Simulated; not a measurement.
All-electron atom: Po+ in [Hg] 6p3 (the NIST ground configuration). All-electron calculation, scalar-relativistic Kohn-Sham, r2SCAN, spin-unpolarised, spherical densities, finite nucleus; meta-GGA in the generalised Kohn-Sham scheme; Fermi nuclear charge, rms radius 5.5628 fm. Program: a radial shooting solver on a logarithmic mesh with Libxc functionals.

Radial electron density D(r) = 4 pi r^2 rho(r):

```
   r/bohr * D(r) (the largest magnitude, 156, reaches the edge; | marks zero)
  0.00202 |            *
 0.002738 |                 *
 0.003711 |                        *
 0.005029 |                               *
 0.006761 |                                     *
 0.009163 |                                        *
  0.01242 |                                        *
  0.01683 |                                     *
  0.02281 |                                     *
  0.03091 |                                            *
   0.0419 |                                                      *
  0.05678 |                                                     *
  0.07695 |                                            *
   0.1043 |                                               *
   0.1413 |                                                    *
   0.1916 |                                     *
   0.2596 |                              *
   0.3518 |                                   *
   0.4768 |                      *
   0.6462 |           *
   0.8689 |        *
    1.178 |     *
    1.596 |  *
    2.163 |*
    2.931 |*
    3.973 *
    5.384 *
    7.297 *
```

D(r) has 4 maxima, at r = 0.0102, 0.0480, 0.134, 0.341 bohr, and minima at 0.0199, 0.0854, 0.242 bohr, inside which lie 1.87, 10.96, 30.10 electrons.

The calculation behind this needed 0.13 s on one thread (processor not recorded).
